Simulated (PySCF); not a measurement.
Isomers of C5H10O2Si. Computed with TDDFT CAM-B3LYP/def2-SVPD, vertical, gas phase, core orbitals frozen in the response (PySCF). Geometries: GFN2-xTB; one conformer of each isolated species. Triplets are in the Tamm–Dancoff approximation. 'Strongest' means the level of largest summed f among the lowest 8 singlets; it needn't be the same kind of state in each.

Problem. Rank by computed lowest singlet excitation energy, lowest first.
A. `O=C[C@H]1COCC[SiH2]1`
B. `CC(C)[SiH2]C(=O)C=O`
C. `C=C[C@]1(O)C[Si@@H](O)C1`
D. `C=C(C[SiH3])OC(C)=O`
E. `C1CC1[C@H]1CO[SiH2]O1`
F. `C[SiH](C)/C=C/C(=O)O`

Solution. B (2.81 eV), A (4.18 eV), F (4.94 eV), D (5.75 eV), C (6.89 eV), E (7.18 eV).

```csv
SMILES,S1 (eV),first f ≥ 0.01 (nm),strongest (eV),f (S1),gap (eV),f (strongest),S1 mainly
CC(C)[SiH2]C(=O)C=O,2.81,233,6.13,0.002,7.22,0.05,H→L (92%)
O=C[C@H]1COCC[SiH2]1,4.18,190,6.97,0.001,8.88,0.06,H→L (86%)
C[SiH](C)/C=C/C(=O)O,4.94,205,6.05,0.000,8.87,0.52,H-1→L (91%)
C=C(C[SiH3])OC(C)=O,5.75,216,6.59,0.019,9.26,0.30,H-1→L (46%)
C=C[C@]1(O)C[Si@@H](O)C1,6.89,180,7.16,0.025,9.69,0.39,H→L (72%)
C1CC1[C@H]1CO[SiH2]O1,7.18,162,7.64,0.001,10.60,0.03,H→L (41%)
```

H and L stand for HOMO and LUMO.

- `CC(C)[SiH2]C(=O)C=O`: Löwdin shares by element: HOMO oxygen 52%, carbon 16% or more, silicon 10% (atoms not listed hold the other 21%); LUMO carbon 48% or more, oxygen 37%.
- `O=C[C@H]1COCC[SiH2]1`: S1 has the pattern of n→π* at C=O.
- `C[SiH](C)/C=C/C(=O)O`: Löwdin shares by element: HOMO carbon 62% or more, oxygen 10% or more (atoms not listed hold the other 28%); LUMO carbon 65% or more, oxygen 12% or more (atoms not listed hold the other 23%).
- `C=C(C[SiH3])OC(C)=O`: Löwdin shares by element: HOMO carbon 68% or more, oxygen 9% or more (atoms not listed hold the other 23%); LUMO carbon 49% or more, oxygen 14% or more (atoms not listed hold the other 36%).
- `C=C[C@]1(O)C[Si@@H](O)C1`: Löwdin shares by element: HOMO carbon 69% or more (atoms not listed hold the other 31%); LUMO oxygen 29%, silicon 17%, hydrogen 8% or more (atoms not listed hold the other 46%).
- `C1CC1[C@H]1CO[SiH2]O1`: Löwdin shares by element: HOMO oxygen 32% or more, carbon 32% or more (atoms not listed hold the other 36%); LUMO silicon 32%, hydrogen 20% or more, oxygen 15% or more (atoms not listed hold the other 32%).

Time and hardware: 6 timed runs behind this (TDDFT CAM-B3LYP/def2-SVPD; inputs of 18 atoms) took 67 s to 3.1 min of wall time each (median 2.4 min), on one thread of various Arm Neoverse and Intel Xeon processors. The hosts were shared with other jobs, which can slow a run.
